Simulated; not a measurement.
Values are calculated unless marked as measured or tabulated.
Polarisability of the californium ion Cf+, [Rn] 5f10 7s1, at imaginary frequency. Code: a radial shooting solver on a logarithmic mesh with Libxc functionals. Model: non-relativistic Kohn-Sham, LDA (Slater exchange, Perdew-Wang correlation), spin-unpolarised, spherical densities, point nucleus; relativity is left out, which matters for an element this heavy. Response by self-consistent Sternheimer equations with the Hartree and adiabatic LDA kernel.

w (hartree)  alpha1(iw) (bohr^3)
0.00266                    103.0
0.0143                     101.4
0.0360                     92.98
0.0697                     73.90
0.118                      50.14
0.186                      31.49
0.280                      20.16
0.413                      13.69
0.605                      9.682
0.892                      6.782
1.35                       4.461
2.12                       2.640
3.59                       1.336
6.94                      0.5132
17.5                      0.1161

Static values: alpha1 = 103.1 bohr^3 (15.28 angstrom^3; uncoupled 151.2). C6 = 1011, triple-dipole C9 = 71000 atomic units. One-pole (London) frequency 4 C6 / (3 alpha1^2) = 0.127 hartree, against 0.294 for minus the highest occupied eigenvalue. The dipole shielding factor is 0.989, as the force sum rule N/Z = 0.990 demands.

Cost: the calculation behind this needed 3.8 s on one thread (processor not recorded).
